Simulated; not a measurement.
Results of a calculation; reference values are marked as such.
Pa61+, configuration [Ar] 3d10 4s2 (the NIST ground configuration). Code: a radial shooting solver on a logarithmic mesh with Libxc functionals. Model: Dirac Kohn-Sham, exchange-only PBE, spin-unpolarised, spherical densities, finite nucleus; Fermi nuclear charge, rms radius 5.6995 fm. Some entries of the table are withheld. Estimate them.

orbital,occ.,eigenvalue (eV),<r> (bohr),r(max) (bohr)
1s1/2,2,-116405.5,0.01388,0.008290
2s1/2,2,-24646.46,(1),(2)
2p1/2,2,-23931.24,0.04649,(3)
2p3/2,4,-20286.89,0.05651,(4)
3s1/2,2,-8764.236,0.1468,0.1379
3p1/2,2,-8446.219,0.1377,0.1275
3p3/2,4,-7570.546,0.1545,0.1443
3d3/2,4,-7077.114,0.1328,0.1106
3d5/2,6,-6894.828,0.1378,0.1151
4s1/2,2,-4351.877,(5),0.2885

Answer. 
(1) 2s1/2 <r> (bohr): 0.05738
(2) 2s1/2 r(max) (bohr): 0.04932
(3) 2p1/2 r(max) (bohr): 0.03527
(4) 2p3/2 r(max) (bohr): 0.04404
(5) 4s1/2 <r> (bohr): 0.2895

Run time: the run behind this took 0.08 s (wall time) on one thread (processor not recorded).
